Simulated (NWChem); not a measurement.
System: C5H4O; SMILES C#CC1=CCO1

```xyz
10

C     -0.0621     2.6724     0.0000
C      0.0137     1.4618     0.0000
C      0.1092     0.0494     0.0000
C      1.0669    -0.9029     0.0000
C     -0.0611    -1.8905     0.0000
O     -0.9935    -0.7782     0.0000
H     -0.1299     3.7452     0.0000
H      2.1520    -0.9351     0.0000
H     -0.1921    -2.5072    -0.9040
H     -0.1921    -2.5072     0.9040
```
Atoms are numbered in this order, from 1.

Program: NWChem. Geometry: optimised at PBE0/def2-SVP. Level: PBE0/def2-SVP with SMD (1 M gas to 1 M solution), gas-phase geometry.

For solvent toluene:

| Property | Value |
|---|---|
| solvation free energy (kcal/mol) | -4.7 |
| cavity-dispersion-structure term (kcal/mol) | -1.7 |
| dipole in solution (D) | 1.53 |

Problem. What are these values for solvent water?

Solution. 
| Property | Value |
|---|---|
| solvation free energy (kcal/mol) | -2.7 |
| cavity-dispersion-structure term (kcal/mol) | 4.3 |
| dipole in solution (D) | 1.92 |
